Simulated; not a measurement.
The numbers below are computed, except where a source is named.
Q: These are the eigenvalues of the occupied orbitals of an atom or ion with whole-number occupations (hartree). Code: a radial shooting solver on a logarithmic mesh with Libxc functionals. Model: scalar-relativistic Kohn-Sham, AM05, spin-polarised, spherical densities, point nucleus.

| orbital | eigenvalue |
|---|---|
| 1s up | -6765.781 |
| 1s down | -6765.780 |
| 2s up | -1365.266 |
| 2s down | -1365.264 |
| 2p up | -1031.698 |
| 2p down | -1031.697 |
| 3s up | -363.5751 |
| 3s down | -363.5743 |
| 3p up | -274.5461 |
| 3p down | -274.5453 |
| 3d up | -219.8980 |
| 3d down | -219.8970 |
| 4s up | -102.4997 |
| 4s down | -102.4984 |
| 4p up | -73.74981 |
| 4p down | -73.74856 |
| 4d up | -52.95616 |
| 4d down | -52.95475 |
| 4f up | -33.33591 |
| 4f down | -33.33457 |
| 5s up | -25.91728 |
| 5s down | -25.91476 |
| 5p up | -16.40777 |
| 5p down | -16.40530 |
| 5d up | -8.90844 |
| 5d down | -8.90565 |
| 6s up | -4.39669 |
| 6s down | -4.38781 |
| 5f up | -2.04120 |
| 5f down | -2.03631 |
| 6p up | -1.94329 |
| 6p down | -1.92573 |
| 7s up | -0.31405 |
| 6d up | -0.22294 |
| 6d down | -0.18995 |

Which element is it, and in what charge state? The configuration may be excited. Open shells, if any, are filled with parallel spins first.

A: Z = 110, darmstadtium, charge 0: Ds in [Rn] 5f14 6d9 7s1. The list shows which subshells hold electrons but not how many an open one holds; the 1s level, -6765.8 hartree, gives Z - s = 116.3 by -(Z - s)^2/2, which with screening and relativity narrows Z to a few neighbours, and the depths of the outer levels then fix element, charge and occupations together.

Cost: the run behind this took 0.48 s of wall time on one thread (processor not recorded).
